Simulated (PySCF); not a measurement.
# AsAt and its ions

PBE; As cc-pVDZ-PP with ECP10, At cc-pVDZ-PP with ECP60; scalar-relativistic core potentials (PySCF 2.14). Neutral (UKS): triplet (π ↑↑), Re = 2.620 Å, ωe = 221 cm⁻¹, De = 2.40 eV, HOMO -5.23 eV, LUMO -3.75 eV.

AsAt⁺ (UKS): doublet (π ↑), Re = 2.505 Å, ωe = 264 cm⁻¹. The energies at the minima are -594.96915 hartree for AsAt and -594.66704 for AsAt⁺.

Problem. Work out the adiabatic ionisation energy, without and with harmonic zero-point energies (1 hartree = 27.2114 eV, 1 eV = 8065.5 cm⁻¹), and the change of the bond length.

Solution. At PBE: 0.30211 hartree = 8.221 eV between the minima; the zero-point term (264.0 − 221.0)/2 cm⁻¹ = +0.003 eV makes it 8.223 eV. Re changes by -11.5 pm against the neutral. The electron leaves a π orbital, and the shorter bond of the ion fits an antibonding orbital, or a change in how ionic the bond is.

These are scalar-relativistic numbers at best; spin–orbit coupling would shift them, the dissociation energy most. States were picked by a PBE0 search and need not be the measured ground states.
